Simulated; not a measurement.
Reaction (formal exchange of groups at the Si–N bond): `N[Si](F)(F)F` + `C=CC(=C)C` → `C[Si](F)(F)F` + `C=CC(=C)N`

Program: an electronic-structure code. Geometries: PBE0-D4/def2-TZVP. ΔE: electronic, gas phase. CBS: MP2 limit from def2 TZ/QZ plus the TZ coupled-cluster correction, frozen cores. This one scheme is used for every species. Functionals use def2-TZVPP. Each species was taken in one conformer, which may not be the lowest.

| species | PBE0-D4 energy (Eh) |
| --- | --- |
| `N[Si](F)(F)F` | -644.93642 |
| `C=CC(=C)C` | -195.14173 |
| `C[Si](F)(F)F` | -628.87439 |
| `C=CC(=C)N` | -211.18176 |

Task: Work out ΔE.

Result: ΔE = (-628.87439) + (-211.18176) − (-644.93642) − (-195.14173) = 0.02200 Eh = +0.60 eV. CCSD(T)/CBS gives +0.73 eV.

Task: What do rigid-rotor, harmonic-oscillator terms from PBE0-D4/def2-TZVP frequencies (298.15 K, 1 bar) make of the CCSD(T)/CBS value? (Estimate.)

Result: The calculation gave: ΔZPE = 0.00 eV, ΔH = +0.73 eV, ΔS = -15 J/(mol·K), ΔG = +0.78 eV.

Largest T1 diagnostic among the species: 0.012.

Leaving LDA and LC-ωPBE aside and taking each functional with its dispersion term where it has one, the values, not all of them listed here, spread over 0.20 eV, from PBE-D4 to BHLYP-D4. In def2-TZVPP, CCSD(T) changes the Hartree–Fock value by −0.09 eV (the triples alone add −0.02 eV) and MP2 changes it by −0.07 eV.

Wall-clock times of runs on species here (7 to 13 atoms): PBE-D4/def2-TZVPP single point (4 runs), 1.6 to 2.8 s each; BHLYP-D4/def2-TZVPP single point (4 runs), 1.9 to 6 s each; PBE0-D4/def2-TZVP relaxation (4 runs), 14 to 48 s each; PBE0-D4/def2-TZVP vibrational analysis (4 runs), 71 s to 2.8 min each. They ran on 2 to 4 threads of Arm Neoverse V1 (where recorded). Some hosts were shared with other jobs. The program was a development build.
